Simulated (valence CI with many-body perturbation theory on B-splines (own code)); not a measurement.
**Th⁸⁵⁺: electric-dipole lines**

Computed by valence CI with perturbative core correlation (CI+MBPT): three valence electrons over a frozen Dirac-Fock core [He], a basis of 11 s, 11 p, 10 d, 8 f, 5 g, 2 h functions for each j, with the one-electron correlation potential Σ1, the two-electron term Σ2, the three-electron term Σ3, Breit, model QED; selected CI, second order for the rest, scaled by the run's own slope (own B-spline code, finite nucleus).

No measured spectrum was set against this ion. As an estimate, large intervals hold to a few tenths of a per cent, small ones and those within an open d or f shell to about a per cent.

Lines 201 to 250 of 567 in falling wavelength, among levels below 214470 × 10³ cm⁻¹, chosen from the strongest by gf and those to the six lowest levels. Wavelengths and rates use the calculated energies. Electric multipoles are in the length gauge, E1 and E2 with the static RPA response of the core. Weak lines are less certain than strong ones. Lines between different terms over intervals too small for the method are left out, as are lines whose strength nearly cancels. The highest levels of a list are the least certain.

Levels are named by their leading jj configuration (3d3/2^4 stands for four electrons in 3d with j = 3/2), which in mixed levels can hold well under half, so a name can repeat and another be missing. Letters in brackets count levels of one name in rising energy.

```csv
λ vac (Å),Upper,Lower,A (s⁻¹),log gf,Branch %
5.070,(2s 2p1/2 5d5/2) J=3/2,(2s 2p1/2 4p3/2) J=3/2 [b],1.79e+13,-0.56,2.2
5.069,(2s 2p1/2 5d5/2) J=5/2 [b],(2s 2p1/2 4p3/2) J=5/2,1.16e+13,-0.57,1.4
5.066,(2s^2 5d5/2) J=5/2,(2s^2 4p3/2) J=3/2,7.69e+13,0.25,9.4
4.713,(2s 2p1/2 5p1/2) J=3/2,(2s 2p1/2 4s) J=1/2 [b],2.17e+13,-0.54,5.3
4.698,(2p1/2^2 5p1/2) J=1/2,(2p1/2^2 4s) J=1/2,4.83e+13,-0.50,9.2
4.694,(2s 2p1/2 5p1/2) J=1/2 [a],(2s 2p1/2 4s) J=1/2 [a],4.89e+13,-0.49,13.0
4.691,(2s 2p1/2 5p1/2) J=3/2,(2s 2p1/2 4s) J=3/2,2.78e+13,-0.44,6.8
4.685,(2s^2 5p1/2) J=1/2,(2s^2 4s) J=1/2,5.02e+13,-0.48,22.3
4.679,(2s 2p1/2 5p1/2) J=1/2 [b],(2s 2p1/2 4s) J=3/2,4.34e+13,-0.55,14.4
4.385,(2s 2p1/2 5d3/2) J=3/2 [b],(2s 2p1/2 4p1/2) J=1/2 [b],2.73e+13,-0.50,2.9
4.384,(2s 2p1/2 5d3/2) J=1/2,(2s 2p1/2 4p1/2) J=1/2 [b],4.21e+13,-0.62,3.4
4.368,(2p1/2^2 5d3/2) J=3/2,(2p1/2^2 4p1/2) J=1/2,4.80e+13,-0.26,13.4
4.368,(2s^2 5d3/2) J=3/2,(2s^2 4p1/2) J=1/2,4.90e+13,-0.25,4.8
4.366,(2s 2p1/2 5d3/2) J=3/2 [a],(2s 2p1/2 4p1/2) J=1/2 [a],4.81e+13,-0.26,8.1
4.363,(2s 2p1/2 5d3/2) J=5/2,(2s 2p1/2 4p1/2) J=3/2,4.88e+13,-0.08,13.8
4.359,(2s 2p1/2 5d3/2) J=3/2 [b],(2s 2p1/2 4p1/2) J=3/2,2.14e+13,-0.61,2.3
4.321,(2p1/2^2 5p3/2) J=3/2,(2p1/2^2 4s) J=1/2,1.97e+13,-0.66,5.6
4.319,(2s 2p1/2 5p3/2) J=3/2 [a],(2s 2p1/2 4s) J=1/2 [a],2.00e+13,-0.65,8.6
4.316,(2s^2 5p3/2) J=3/2,(2s^2 4s) J=1/2,2.04e+13,-0.64,16.9
4.314,(2s 2p1/2 5p3/2) J=5/2,(2s 2p1/2 4s) J=3/2,2.04e+13,-0.47,17.5
3.140,(2p3/2^2 3p3/2) J=5/2,(2s 2p3/2 3p3/2) J=3/2 [b],3.74e+13,-0.48,3.4
3.127,(2s 2p3/2^2) J=5/2,(2s^2 2p3/2) J=3/2,2.14e+13,-0.72,97.5
3.120,(2p3/2^2 3p3/2) J=7/2,(2s 2p3/2 3p3/2) J=5/2 [b],6.73e+13,-0.10,6.3
3.117,(2p3/2^2 3s) J=5/2,(2s 2p3/2 3s) J=3/2 [b],5.63e+13,-0.31,13.3
3.113,(2p3/2^2 3d3/2) J=7/2,(2s 2p3/2 3d3/2) J=5/2 [b],5.68e+13,-0.18,1.5
3.112,(2p3/2^2 3p1/2) J=5/2,(2s 2p3/2 3p1/2) J=3/2 [b],6.42e+13,-0.25,3.4
3.111,(2p3/2^2 3p1/2) J=3/2,(2s 2p3/2 3p1/2) J=1/2,5.42e+13,-0.50,2.9
3.108,(2p3/2^2 3d3/2) J=3/2 [a],(2s 2p3/2 3d3/2) J=3/2 [b],4.21e+13,-0.61,1.1
3.108,(2p3/2^2 3d3/2) J=5/2,(2s 2p3/2 3d3/2) J=3/2 [b],4.56e+13,-0.40,1.1
3.100,(2p1/2 2p3/2^2) J=3/2,(2s 2p1/2 2p3/2) J=1/2,5.50e+13,-0.50,39.4
3.096,(2p3/2^2 3s) J=3/2,(2s 2p3/2 3s) J=1/2,5.35e+13,-0.51,5.4
3.090,(2p3/2^2 3p3/2) J=3/2 [a],(2s 2p3/2 3p3/2) J=1/2 [b],5.55e+13,-0.50,5.3
3.084,(2p1/2 2p3/2^2) J=5/2,(2s 2p1/2 2p3/2) J=3/2 [b],6.79e+13,-0.24,50.2
3.073,(2p1/2 2p3/2 3d5/2) J=3/2 [a],(2s 2p1/2 3d5/2) J=3/2,3.49e+13,-0.70,1.3
3.073,(2p1/2 2p3/2 3d5/2) J=5/2 [a],(2s 2p1/2 3d5/2) J=5/2 [b],2.88e+13,-0.61,0.9
3.070,(2p3/2^3) J=3/2,(2s 2p3/2^2) J=3/2,1.38e+14,-0.11,65.8
3.070,(2p1/2 2p3/2 3s) J=3/2 [b],(2s 2p1/2 3s) J=1/2 [b],5.16e+13,-0.54,5.6
3.068,(2p1/2 2p3/2 3d3/2) J=5/2 [a],(2s 2p1/2 3d3/2) J=5/2,3.57e+13,-0.52,6.5
3.068,(2p1/2 2p3/2 3d5/2) J=9/2,(2s 2p1/2 3d5/2) J=7/2,5.76e+13,-0.09,57.0
3.067,(2p1/2 2p3/2 3p3/2) J=7/2,(2s 2p1/2 3p3/2) J=5/2,6.08e+13,-0.16,4.1
3.057,(2p1/2 2p3/2 3d5/2) J=5/2 [b],(2s 2p1/2 3d5/2) J=3/2,2.54e+13,-0.67,0.5
3.057,(2s 2p3/2 3d5/2) J=7/2 [b],(2s^2 3d5/2) J=5/2,7.80e+13,-0.06,7.3
3.057,(2p1/2 2p3/2 3d3/2) J=5/2 [b],(2s 2p1/2 3d3/2) J=3/2 [b],5.66e+13,-0.32,1.2
3.056,(2p3/2^2 3p3/2) J=3/2 [b],(2s 2p3/2 3p3/2) J=3/2 [b],7.36e+13,-0.39,6.7
3.056,(2s 2p3/2 3p3/2) J=5/2 [b],(2s^2 3p3/2) J=3/2,8.83e+13,-0.13,13.3
3.056,(2p1/2 2p3/2 3d3/2) J=7/2,(2s 2p1/2 3d3/2) J=5/2,5.83e+13,-0.18,24.0
3.056,(2p1/2 2p3/2 3p1/2) J=5/2,(2s 2p1/2 3p1/2) J=3/2,6.69e+13,-0.25,3.4
3.054,(2p1/2 2p3/2 3d5/2) J=7/2 [a],(2s 2p1/2 3d5/2) J=5/2 [a],4.79e+13,-0.27,27.9
3.054,(2p1/2 2p3/2 3p1/2) J=3/2 [b],(2s 2p1/2 3p1/2) J=1/2 [b],6.67e+13,-0.43,3.6
3.053,(2p1/2 2p3/2 3d5/2) J=7/2 [b],(2s 2p1/2 3d5/2) J=5/2 [b],2.95e+13,-0.48,0.5
```

Timing: the calculation behind this took 94 s of wall time on one thread of Arm Neoverse V1. The host was shared, so the time is rough.
